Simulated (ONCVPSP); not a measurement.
# Which change was made? (U, ONCV)

U (Z = 92), optimised norm-conserving Vanderbilt (ONCV), made with ONCVPSP 4.0.1 (PBE, scalar-relativistic). Core [Xe] 4f14 5d10, reference 5f3 6s2 6p6 6d1 7s2. Waves: 6s+7s: rc 2.50 bohr, ncon 4, nbas 8, qcut 3.6 1/bohr, 2 projectors; 6p: rc 2.85 bohr, ncon 4, nbas 8, qcut 5.1 1/bohr, 2 projectors, debl 3.2 Ha; 6d: rc 3.45 bohr, ncon 4, nbas 8, qcut 5.5 1/bohr, 2 projectors, debl 1.5 Ha; 5f: rc 1.75 bohr, ncon 3, nbas 8, qcut 11.6 1/bohr, 2 projectors, debl 0.9 Ha. Local part: polynomial inside 1.30 bohr (lpopt 1, dvloc0 0 Ha). Core correction: Teter function, fcfact 6, rcfact 1.6.

Cutoffs, loose and tight: the cutoffs (Ha) at which the residual kinetic energy of the hardest occupied pseudo-wave falls to 1 and 0.1 mHa per electron. They do not see the model core or the augmentation charge, which bear on the density cutoff. Test errors are all-electron minus pseudo excitation energies from the reference, over the configurations 5f3 6s2 6p6 6d1 7s1; 5f3 6s2 6p6 6d1 7s0; 5f3 6s2 6p6 6d0 7s0; 5f3 6s2 6p6 6d1.5 7s1.5; variants that change the core or the reference have their own tests. The largest error is taken over the tests solved by every variant that gives reliable tests at all, those not shown here included: 5f3 6s2 6p6 6d1 7s0; 5f3 6s2 6p6 6d1 7s1; 5f3 6s2 6p6 6d1.5 7s1.5.

The base gives: outcome: generated; cutoff, loose: 42 Ha; cutoff, tight: 49 Ha; bound ghosts: s; GHOST(+) flags above zero: p, d; largest test error (meV): -34.

(1) After one change the result is: outcome: failed: ERROR pspot: first pseudo wave function has node, program will stop. Which change was it?
A. p: nproj 1
B. d: qcut 7.6
C. s: rc 1.74
D. s: qcut 2.3; p: qcut 3.2; d: qcut 3.5; f: qcut 7.4

Answers

(1) B. The others give: s: rc 1.74 → outcome: generated; cutoff, loose: 54 Ha; cutoff, tight: 63 Ha; bound ghosts: none; GHOST(+) flags above zero: s, p, d; largest test error (meV): -29 | s: qcut 2.3; p: qcut 3.2; d: qcut 3.5; f: qcut 7.4 → outcome: generated; cutoff, loose: 27 Ha; cutoff, tight: 94 Ha; bound ghosts: s; GHOST(+) flags above zero: p, d; largest test error (meV): -35 | p: nproj 1 → outcome: generated; cutoff, loose: 42 Ha; cutoff, tight: 49 Ha; bound ghosts: s, p; GHOST(+) flags above zero: d; largest test error (meV): -33.

Run times: 5 timed runs behind this (1 unconverged or failed) lasted 1.5 to 6.6 s of wall time each (median 6.2 s), on one thread (processor not recorded).
